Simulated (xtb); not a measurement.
xtb input (GFN1-xTB):

```bash
xtb mol.xyz --gfn 1 --sp --chrg -1 --uhf 1
```
mol.xyz:
```
3

Sr     0.29501425    -0.11245517    -0.18468336
F     -0.86562395     1.63285047    -0.84768634
F     -0.37999178    -1.15803974     1.62746054
```

Output:

```
-----------------------------------------------------------
     |                   =====================                   |
     |                           x T B                           |
     |                   =====================                   |
     |                         S. Grimme                         |
     |          Mulliken Center for Theoretical Chemistry        |
     |                    University of Bonn                     |
      -----------------------------------------------------------

   xtb is free software: you can redistribute it and/or modify it under
   the terms of the GNU Lesser General Public License as published by
   the Free Software Foundation, either version 3 of the License, or
   (at your option) any later version.

   xtb is distributed in the hope that it will be useful,
   but WITHOUT ANY WARRANTY; without even the implied warranty of
   MERCHANTABILITY or FITNESS FOR A PARTICULAR PURPOSE.  See the
   GNU Lesser General Public License for more details.

   Cite this work as:
   * C. Bannwarth, E. Caldeweyher, S. Ehlert, A. Hansen, P. Pracht,
     J. Seibert, S. Spicher, S. Grimme, WIREs Comput. Mol. Sci., 2020, 11,
     e01493. DOI: 10.1002/wcms.1493

   for GFN2-xTB:
   * C. Bannwarth, S. Ehlert and S. Grimme., J. Chem. Theory Comput., 2019,
     15, 1652-1671. DOI: 10.1021/acs.jctc.8b01176
   for GFN1-xTB:
   * S. Grimme, C. Bannwarth, P. Shushkov, J. Chem. Theory Comput., 2017,
     13, 1989-2009. DOI: 10.1021/acs.jctc.7b00118
   for GFN0-xTB:
   * P. Pracht, E. Caldeweyher, S. Ehlert, S. Grimme, ChemRxiv, 2019, preprint.
     DOI: 10.26434/chemrxiv.8326202.v1
   for GFN-FF:
   * S. Spicher and S. Grimme, Angew. Chem. Int. Ed., 2020, 59, 15665-15673.
     DOI: 10.1002/anie.202004239

   for ALPB and GBSA implicit solvation:
   * S. Ehlert, M. Stahn, S. Spicher, S. Grimme, J. Chem. Theory Comput.,
     2021, 17, 4250-4261. DOI: 10.1021/acs.jctc.1c00471

   for ddCOSMO and CPCM-X implicit solvation:
   * M. Stahn, S. Ehlert, S. Grimme, J. Phys. Chem. A,
     2023, XX, XXXX-XXXX. DOI: 10.1021/acs.jpca.3c04382

   for DFT-D4:
   * E. Caldeweyher, C. Bannwarth and S. Grimme, J. Chem. Phys., 2017,
     147, 034112. DOI: 10.1063/1.4993215
   * E. Caldeweyher, S. Ehlert, A. Hansen, H. Neugebauer, S. Spicher,
     C. Bannwarth and S. Grimme, J. Chem. Phys., 2019, 150, 154122.
     DOI: 10.1063/1.5090222
   * E. Caldeweyher, J.-M. Mewes, S. Ehlert and S. Grimme, Phys. Chem. Chem. Phys.
     2020, 22, 8499-8512. DOI: 10.1039/D0CP00502A

   for sTDA-xTB:
   * S. Grimme and C. Bannwarth, J. Chem. Phys., 2016, 145, 054103.
     DOI: 10.1063/1.4959605

   in the mass-spec context:
   * V. Asgeirsson, C. Bauer and S. Grimme, Chem. Sci., 2017, 8, 4879.
     DOI: 10.1039/c7sc00601b
   * J. Koopman and S. Grimme, ACS Omega 2019, 4, 12, 15120-15133.
     DOI: 10.1021/acsomega.9b02011

   for metadynamics refer to:
   * S. Grimme, J. Chem. Theory Comput., 2019, 155, 2847-2862
     DOI: 10.1021/acs.jctc.9b00143

   for SPH calculations refer to:
   * S. Spicher and S. Grimme, J. Chem. Theory Comput., 2021, 17, 1701-1714
     DOI: 10.1021/acs.jctc.0c01306

   for ONIOM refer to:
   * C. Plett, A. Katbashev, S. Ehlert, S. Grimme, M. Bursch,
     Phys. Chem. Chem. Phys., 2023, 25, 17860-17868. DOI: 10.1039/D3CP02178E

   for DIPRO refer to:
   * J. Kohn, N. Gildemeister, S. Grimme, D. Fazzi, A. Hansen,
     J. Chem. Phys., 2023, just accepted.

   for PTB refer to:
   * S. Grimme, M. Mueller, A. Hansen, J. Chem. Phys., 2023, 158, 124111.
     DOI: 10.1063/5.0137838

   with help from (in alphabetical order)
   P. Atkinson, C. Bannwarth, F. Bohle, G. Brandenburg, E. Caldeweyher
   M. Checinski, S. Dohm, S. Ehlert, S. Ehrlich, I. Gerasimov, C. Hölzer
   A. Katbashev, J. Kohn, J. Koopman, C. Lavigne, S. Lehtola, F. März, M. Müller,
   F. Musil, H. Neugebauer, J. Pisarek, C. Plett, P. Pracht, F. Pultar,
   J. Seibert, P. Shushkov, S. Spicher, M. Stahn, M. Steiner, T. Strunk,
   J. Stückrath, T. Rose, and J. Unsleber

   ID    Z sym.   atoms
    1   38 Sr     1
    2    9 F      2, 3

           -------------------------------------------------
          |                Calculation Setup                |
           -------------------------------------------------

           -------------------------------------------------
          |                 G F N 1 - x T B                 |
           -------------------------------------------------

        Reference                      10.1021/acs.jctc.7b00118
      * Hamiltonian:
        H0-scaling (s, p, d)           1.850000    2.250000    2.000000
        zeta-weighting                 0.000000
      * Dispersion:
        s8                             2.400000
        a1                             0.630000
        a2                             5.000000
        s9                             0.000000
      * Repulsion:
        kExp                           1.500000
        rExp                           1.000000
      * Coulomb:
        alpha                          2.000000
        third order                    atomic
        anisotropic                    false
      * Halogen bond correction:
        rad-scale                      1.300000
        damping                        0.440000

          ...................................................
          :                      SETUP                      :
          :.................................................:
          :  # basis functions                  18          :
          :  # atomic orbitals                  17          :
          :  # shells                            7          :
          :  # electrons                        17          :
          :  # halogen bonds                     0          :
          :  max. iterations                   250          :
          :  Hamiltonian                  GFN1-xTB          :
          :  restarted?                      false          :
          :  GBSA solvation                  false          :
          :  PC potential                    false          :
          :  electronic temp.          300.0000000     K    :
          :  accuracy                    1.0000000          :
          :  -> integral cutoff          0.2500000E+02      :
          :  -> integral neglect         0.1000000E-07      :
          :  -> SCF convergence          0.1000000E-05 Eh   :
          :  -> wf. convergence          0.2000000E-04 e    :
          :  Broyden damping             0.4000000          :
          :  net charge                         -1          :
          :  unpaired electrons                  1          :
          ...................................................

 iter      E             dE          RMSdq      gap      omega  full diag
   1    -10.7496235 -0.107496E+02  0.353E+01    0.02       0.0  T
   2    -11.0515266 -0.301903E+00  0.152E+01    4.20       1.0  T
   3    -11.0452620  0.626463E-02  0.109E+01    2.83       1.0  T
   4    -10.8861701  0.159092E+00  0.103E+01    0.13       1.0  T
   5    -11.0337891 -0.147619E+00  0.759E+00    0.05       1.0  T
   6    -11.1143248 -0.805357E-01  0.269E+00    0.12       1.0  T
   7    -11.1063873  0.793754E-02  0.357E+00    0.08       1.0  T
   8    -11.1138772 -0.748995E-02  0.187E+00    0.51       1.0  T
   9    -11.1191417 -0.526444E-02  0.959E-01    0.37       1.0  T
  10    -11.1211690 -0.202735E-02  0.457E-01    0.27       1.0  T
  11    -11.1211579  0.111081E-04  0.387E-01    0.27       1.0  T
  12    -11.1211383  0.195812E-04  0.254E-01    0.28       1.0  T
  13    -11.1212090 -0.706319E-04  0.186E-01    0.27       1.0  T
  14    -11.1212141 -0.511053E-05  0.488E-02    0.27       1.2  T
  15    -11.1212147 -0.635062E-06  0.773E-03    0.28       7.5  T
  16    -11.1212147 -0.509791E-07  0.875E-04    0.28      66.0  T
  17    -11.1212148 -0.302359E-09  0.200E-05    0.28    2889.1  T
  18    -11.1212148 -0.104272E-11  0.706E-06    0.28    8173.5  T

   *** convergence criteria satisfied after 18 iterations ***

         #    Occupation            Energy/Eh            Energy/eV
      -------------------------------------------------------------
         1        2.0000           -0.5208369             -14.1727
       ...           ...                  ...                  ...
         3        2.0000           -0.2541072              -6.9146
         4        2.0000           -0.2518077              -6.8520
         5        2.0000           -0.2507193              -6.8224
         6        2.0000           -0.2496964              -6.7946
         7        2.0000           -0.2492008              -6.7811
         8        2.0000           -0.2451424              -6.6707
         9        0.9952           -0.0983045              -2.6750 (HOMO)
        10        0.0048           -0.0881824              -2.3996 (LUMO)
        11                         -0.0730843              -1.9887
        12                         -0.0692903              -1.8855
        13                          0.0729028               1.9838
        14                          0.0820347               2.2323
       ...                                ...                  ...
        17                          0.2302092               6.2643
      -------------------------------------------------------------
                  HL-Gap            0.0101221 Eh            0.2754 eV
             Fermi-level           -0.1324834 Eh           -3.6051 eV

 SCC (total)                   0 d,  0 h,  0 min,  0.002 sec
 SCC setup                      ...        0 min,  0.000 sec (  2.458%)
 Dispersion                     ...        0 min,  0.000 sec (  1.163%)
 classical contributions        ...        0 min,  0.000 sec (  0.768%)
 integral evaluation            ...        0 min,  0.001 sec ( 21.203%)
 iterations                     ...        0 min,  0.001 sec ( 50.670%)
 molecular gradient             ...        0 min,  0.000 sec ( 20.681%)
 printout                       ...        0 min,  0.000 sec (  2.746%)

         :::::::::::::::::::::::::::::::::::::::::::::::::::::
         ::                     SUMMARY                     ::
         :::::::::::::::::::::::::::::::::::::::::::::::::::::
         :: total energy             -11.119040414921 Eh    ::
         :: gradient norm              0.015869714113 Eh/a0 ::
         :: HOMO-LUMO gap              0.275436815542 eV    ::
         ::.................................................::
         :: SCC energy               -11.121214750023 Eh    ::
         :: -> electrostatic           0.223978304667 Eh    ::
         :: repulsion energy           0.002459645349 Eh    ::
         :: dispersion energy         -0.000285310247 Eh    ::
         :: halogen bond corr.         0.000000000000 Eh    ::
         :: add. restraining           0.000000000000 Eh    ::
         :: total charge              -1.000000000643 e     ::
         :::::::::::::::::::::::::::::::::::::::::::::::::::::

           -------------------------------------------------
          |                Property Printout                |
           -------------------------------------------------

    * Orbital Energies and Occupations

         #    Occupation            Energy/Eh            Energy/eV
      -------------------------------------------------------------
         1        2.0000           -0.5208369             -14.1727
         2        2.0000           -0.5186636             -14.1136
         3        2.0000           -0.2541072              -6.9146
         4        2.0000           -0.2518077              -6.8520
         5        2.0000           -0.2507193              -6.8224
         6        2.0000           -0.2496964              -6.7946
         7        2.0000           -0.2492008              -6.7811
         8        2.0000           -0.2451424              -6.6707
Note: The following floating-point exceptions are signalling: IEEE_DENORMAL
normal termination of xtb
         9        0.9952           -0.0983045              -2.6750 (HOMO)
        10        0.0048           -0.0881824              -2.3996 (LUMO)
        11                         -0.0730843              -1.9887
        12                         -0.0692903              -1.8855
        13                          0.0729028               1.9838
        14                          0.0820347               2.2323
        15                          0.0998733               2.7177
        16                          0.2095283               5.7016
        17                          0.2302092               6.2643
      -------------------------------------------------------------
                  HL-Gap            0.0101221 Eh            0.2754 eV
             Fermi-level           -0.1324834 Eh           -3.6051 eV

  Mulliken/CM5 charges         n(s)   n(p)   n(d)
     1Sr    0.29197  0.55730   0.784  0.454  0.471
     2F    -0.64599 -0.77865   1.869  5.777  0.000
     3F    -0.64599 -0.77865   1.869  5.777  0.000

Wiberg/Mayer (AO) data.
largest (>0.10) Wiberg bond orders for each atom

 ---------------------------------------------------------------------------
     #   Z sym  total        # sym  WBO       # sym  WBO       # sym  WBO
 ---------------------------------------------------------------------------
     1  38 Sr   1.327 --     3 F    0.664     2 F    0.664
     2   9 F    0.670 --     1 Sr   0.664
     3   9 F    0.670 --     1 Sr   0.664
 ---------------------------------------------------------------------------

Topologies differ in total number of bonds
Writing topology from bond orders to xtbtopo.mol

 dipole moment from electron density (au)
     X       Y       Z
   1.2881  -0.4910  -0.8064  total (Debye):    4.059

           -------------------------------------------------
          | TOTAL ENERGY              -11.119040414921 Eh   |
          | GRADIENT NORM               0.015869714113 Eh/α |
          | HOMO-LUMO GAP               0.275436815542 eV   |
           -------------------------------------------------

------------------------------------------------------------------------
------------------------------------------------------------------------
 total:
 SCF:
```
